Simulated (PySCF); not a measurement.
## Polarisability and C₆ of Ra⁷³⁺ (radium, charge +73)

[Ne] 3s2 3p3, high-spin 4S determinant. All numbers are calculated (PySCF 2.14, no relativity, point nucleus, in an even-tempered Gaussian basis (16 s from 25 bohr⁻², ratio 2.5; 10 p from 32 bohr⁻², ratio 2.5; 4 d from 120 bohr⁻², ratio 2.7; 4 f from 180 bohr⁻², ratio 2.7)). Coupled (time-dependent) response in atomic units; α is the mean over directions.

| method | mean α (bohr³) | C₆ (like pair) | S(−4) |
| --- | --- | --- | --- |
| UHF | 0.002809 | 5.066e-05 | 5.948e-05 |
| PBE0 | 0.002665 | 4.737e-05 | 5.358e-05 |

S(−4) is the Cauchy moment in α(ω) = α(0) + S(−4) ω² + …

α(iu) at PBE0:

```csv
u (hartree),α(iu) (bohr³)
0,0.002665
0.900,0.002623
1.80,0.002504
3.60,0.002133
5.40,0.001738
7.20,0.001411
9.00,0.001165
13.5,0.0007922
18.0,0.0005990
27.0,0.0004041
45.0,0.0002425
```

A single London oscillator, α(iu) = α/(1 + u²/ω²), gives C₆ = (3/4) ω α². Matching the computed C₆ needs ω = 4 × 4.737e-05 / (3 × 0.002665²) = 8.89 hartree.

For an ion, C₆ is the dispersion term alone; charge-induced terms of lower order in 1/R come first.

A non-relativistic calculation at this Z misses sizeable relativistic shifts. Spin-orbit coupling, which splits the p, d and f shells strongly at this Z, is absent. Spin-orbit coupling is strong in this species (close to jj coupling), so the high-spin LS determinant is a model state, not a physical level.
